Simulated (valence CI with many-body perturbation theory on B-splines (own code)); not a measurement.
# Ac⁴⁹⁺: key properties

Calculated by valence CI with perturbative core correlation (CI+MBPT): four valence electrons over a frozen Dirac-Fock core [Kr], a basis of 7 s, 7 p, 8 d, 6 f, 4 g, 1 h functions for each j, with the one-electron correlation potential Σ1, the two-electron term Σ2, the three-electron term Σ3, Breit, model QED; selected CI, second order for the rest, scaled by the run's own slope (own B-spline code, finite nucleus).

No measured spectrum was set against this ion. As an estimate, large intervals hold to a few tenths of a per cent, small ones and those within an open d or f shell to about a per cent. Only levels of the ground parity were solved; by the run's estimate the other parity begins above the list, which can be wrong where configurations are misplaced.

Levels are named by their leading jj configuration (3d3/2^4 stands for four electrons in 3d with j = 3/2), which in mixed levels can hold well under half, so a name can repeat and another be missing.

Rates and lifetimes use the calculated energies. Strong lines usually hold to 10 to 20 %, long lifetimes can be off by a factor of two.

Question: What is the ground level?

Answer: (4d3/2^4) J=0, composition 61 % 4d⁴ ³P + 24 % 4d⁴ ⁵D + 15 % 4d⁴ ¹S.

Question: How well does LS coupling describe the low levels?

Answer: Among the lowest 20 levels the leading LS term, summed over configurations, holds 49 % on average. For single configurations the figures are 49 % in LS and 98 % in jj coupling. Terms mix most in the J = 4 level at 408450 cm⁻¹, where the leading one holds 28 %.

Question: Name the longest-lived excited levels whose lifetime is computed, and their main decay.

Answer: (4d3/2^2 4d5/2^2) J=6 at 801910 cm⁻¹ lives 3.86 ms, mostly by E2 to (4d3/2^3 4d5/2) J=4. The lifetime of (4d3/2^3 4d5/2) J=4 is too uncertain to give, and may be longer. The lifetime of (4d3/2^3 4d5/2) J=3 is too uncertain to give, and may be longer.

Question: What is the ionisation energy?

Answer: 2763.7 eV; NIST lists 2762 ± 4 eV (theoretical).

Run time: the run behind this took 50 s on one thread of Arm Neoverse V1. The host was shared with other jobs, which can slow a run.
